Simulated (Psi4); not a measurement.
F5Nb, triplet, geometry from GFN2-xTB (such geometries of metal compounds can be far from the true shape) (the triplet was set by a formal guess; at its equilibrium shape NbF5 is a closed-shell d0 singlet) (all electrons, no relativity), with bond 4-1 at 1.5 times its length.

Here is a job for Psi4.
```
memory 2 GB

molecule {
0 3
Nb    0.17212905    0.11941241    0.07535839
F     1.10212295   -0.60038750   -1.24751630
F    -0.93541462    0.71603936    1.32050149
F    -2.39595363   -0.09274735   -1.85347253
F    -0.95290215   -1.70734151    0.11916440
F     1.54197643    1.06972720    0.67507994
}

set {
  basis 3-21g
  reference uhf
  scf_type pk
  stability_analysis check
}

energy('scf')
print_variables()
```

Problem. What total energy does Psi4 1.11 with HF/3-21G give?

Solution. -4230.4312 Eh

Problem. Give the number of basis functions at the level HF/3-21G.

Solution. 84 (with Cartesian d functions; spherical ones would give 81)

These values belong to the state on which the SCF converged, which isn't shown to be the lowest.
